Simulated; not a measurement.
`CC(O)[SeH]` and `BC(C)[SeH]` differ in one atom or group.

PBE0-D4/def2-TZVP geometries, multiplicity 1. Each molecule was computed in one conformer, which needn't be the lowest.

Scalar relativity is left out up to krypton.

```json
{"property": "HOMO–LUMO gap (B3LYP/def2-TZVPP) / eV", "`CC(O)[SeH]`": "6.26"}
{"property": "HOMO energy (ωB97M-V/def2-TZVPP) / eV", "`CC(O)[SeH]`": "-8.83"}
{"property": "HOMO energy (PBE/def2-TZVPP) / eV", "`CC(O)[SeH]`": "-5.44"}
{"property": "HOMO–LUMO gap (PBE0/def2-TZVPP) / eV", "`CC(O)[SeH]`": "6.77"}
{"property": "size of the dipole moment (PBE/def2-TZVPP) / D", "`CC(O)[SeH]`": "2.56"}
{"property": "LUMO energy (PBE0/def2-TZVPP) / eV", "`CC(O)[SeH]`": "0.16"}
```

(1) Give the same properties after the change, and the shifts. (Best estimate.)

Answers

(1) The program gave:
| property | `BC(C)[SeH]` | shift |
| --- | --- | --- |
| HOMO–LUMO gap (B3LYP/def2-TZVPP) / eV | 4.39 | -1.87 |
| HOMO energy (ωB97M-V/def2-TZVPP) / eV | -8.76 | 0.07 |
| HOMO energy (PBE/def2-TZVPP) / eV | -5.40 | 0.04 |
| HOMO–LUMO gap (PBE0/def2-TZVPP) / eV | 4.86 | -1.91 |
| size of the dipole moment (PBE/def2-TZVPP) / D | 1.58 | -0.98 |
| LUMO energy (PBE0/def2-TZVPP) / eV | -1.69 | -1.85 |

With PBE0 the HOMO rises by 0.06 eV and the LUMO falls by 1.85 eV, so the gap narrows by about 1.91 eV. PBE moves the HOMO by 0.04 eV and ωB97M-V by 0.07 eV. Dipoles are sizes alone; their direction can turn.

B3LYP here is the variant with VWN-RPA as its local correlation; programs differ in this.

Spin–orbit coupling is left out; it splits and shifts lone-pair levels of the heavy atoms by tenths of an eV.

Positive LUMOs are unbound, so they and the gaps depend on the basis.

Wall-clock times of runs on species here (10 to 11 atoms): PBE0-D4/def2-TZVPP single point (2 runs), 2.2 to 2.6 s each; wB97M-V/def2-TZVPP single point (2 runs), 8.5 to 10 s each; PBE0-D4/def2-TZVP relaxation (2 runs), 23 to 40 s each. They ran on 4 threads of Arm Neoverse V2. The hosts were shared, and the program was a development build.
